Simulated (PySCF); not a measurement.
Ground-state electric properties of a mixed set of molecules.

All values: CAM-B3LYP/def2-SVPD (PySCF) at PBE0-D3(BJ)/def2-SVP geometries, gas phase, one conformer each. Core orbitals are frozen in the response; Δα² is half the sum of the squared differences of the principal polarisabilities. Atoms past krypton carry effective core potentials. The calculation is non-relativistic apart from the core potentials, for bromine too. Dipoles and anisotropies that the point group forbids are given as zero.

(1) Rank by HOMO–LUMO gap, highest first.
A. `C1=NC=NO1`
B. `CC(=O)/C=C(/C)O`
C. `CCn1cccn1`
D. `[OH][Ta]([OH])([OH])=[S]`
E. `[H][In]([H])([H])(<-[NH](C)C)<-[NH](C)C`
F. `C=CC#CC1CCC1`

(2) Rank by vertical ionisation energy (ΔSCF), lowest first.
A. `C/C=C(\C)C(=O)O`
B. `[Br][Hg][Br]`
C. `Brc1cccnc1`
D. `C1=NC=NO1`
E. `CC(=O)/C=C(/C)O`

(3) Rank by polarisability anisotropy Δα, lowest first.
A. `[CH3:1][C:2](=[O:3])/[CH:4]=[C:5](/[CH3:6])[OH:7]` with C1–C2–C4–C5 -179°, C4–C5–O7–H 0°
B. `[CH3:1][O:2][CH2:3][O:4][CH2:5][C:6]([F:7])([F:8])[F:9]` with C1–O2–C3–O4 67°, O2–C3–O4–C5 69°, C3–O4–C5–C6 96°
C. `[Br][Hg][Br]`
D. `[CH3:1]/[CH:2]=[C:3](\[CH3:4])[C:5](=[O:6])[OH:7]` with C2–C3–C5–O6 178°, C3–C5–O7–H 180°
E. TaS(OH)3, `[OH][Ta]([OH])([OH])=[S]`
F. `[O:1]=[C:2]([F:3])[c:4]1[cH:5][cH:6][c:7]([OH:8])[cH:9][cH:10]1` with O1–C2–C4–C5 180°, C6–C7–O8–H 180°

Results:

(1) A (10.39 eV), C (9.65 eV), E (8.82 eV), D (8.67 eV), F (8.27 eV), B (8.14 eV).

(2) E (9.11 eV), C (9.44 eV), A (9.59 eV), B (10.75 eV), D (11.43 eV).

(3) B (2.17 Å³), E (2.87 Å³), D (5.87 Å³), A (6.33 Å³), F (9.86 Å³), C (10.23 Å³).

All values together:

```tsv
SMILES	formula	μ (D)	HOMO (eV)	LUMO (eV)	α (Å³)	Δα (Å³)	electrons	α per electron (Å³)	ΔSCF removal energy (eV)
CCn1cccn1	C5H8N2	2.34	-8.36	1.28	10.63	4.59	52	0.204	9.13
c1ncon1	C2H2N2O	1.22	-10.31	0.08	5.39	2.68	36	0.150	11.43
[OH][Ta]([OH])([OH])=[S]	H3O3STa	1.00	-8.84	-0.16	10.97	2.87	116	0.095	9.65
CC(=O)/C=C(/C)O	C5H8O2	3.29	-8.35	-0.20	10.69	6.33	54	0.198	9.11
[Br][Hg][Br]	HgBr2	0.00	-9.73	-1.79	11.69	10.23	150	0.078	10.75
Brc1cccnc1	C5H4BrN	2.08	-8.66	-0.17	12.48	8.30	76	0.164	9.44
COCOCC(F)(F)F	C4H7F3O2	2.48	-9.87	1.13	9.14	2.17	74	0.123	–
O=C(F)c1ccc(O)cc1	C7H5FO2	4.41	-8.52	-0.68	13.35	9.86	72	0.185	–
C=CC#CC1CCC1	C8H10	0.69	-7.91	0.35	14.77	10.80	58	0.255	–
C/C=C(\C)C(=O)O	C5H8O2	2.52	-8.82	-0.03	10.51	5.87	54	0.195	9.59
[H][In]([H])([H])(<-[NH](C)C)<-[NH](C)C	C4H17InN2	0.14	-8.10	0.72	17.40	4.05	104	0.167	–
```

Conformers: `[CH3:1][CH2:2][n:3]1[cH:4][cH:5][cH:6][n:7]1` with C1–C2–N3–C4 107°; `[OH][Ta]([OH])([OH])=[S]` (singlet state); `[CH3:1][C:2](=[O:3])/[CH:4]=[C:5](/[CH3:6])[OH:7]` with C1–C2–C4–C5 -179°, C4–C5–O7–H 0°; `[CH3:1][O:2][CH2:3][O:4][CH2:5][C:6]([F:7])([F:8])[F:9]` with C1–O2–C3–O4 67°, O2–C3–O4–C5 69°, C3–O4–C5–C6 96°; `[O:1]=[C:2]([F:3])[c:4]1[cH:5][cH:6][c:7]([OH:8])[cH:9][cH:10]1` with O1–C2–C4–C5 180°, C6–C7–O8–H 180°; `[CH2:1]=[CH:2][C:3]#[C:4][CH:5]1[CH2:6][CH2:7][CH2:8]1` with C4–C5–C6–C7 -143°, C5–C6–C7–C8 20°, C6–C7–C8–C5 -20°, C4–C5–C8–C7 143°; `[CH3:1]/[CH:2]=[C:3](\[CH3:4])[C:5](=[O:6])[OH:7]` with C2–C3–C5–O6 178°, C3–C5–O7–H 180°.

A dash marks a removal energy that wasn't run or isn't settled.

**Question.** By how much does the ΔSCF value exceed −ε(HOMO) over the species that have both?

**Answer.** By 0.77 to 1.11 eV, 0.86 eV on average, over 7 species.

Run times: 11 timed runs behind this (TDDFT CAM-B3LYP/def2-SVPD; inputs of 3 to 24 atoms) took 27 s to 2.8 min of wall time each (median 2.2 min), on one thread of various AMD EPYC and Arm Neoverse processors (where recorded). Some hosts were shared with other jobs, which can slow a run.
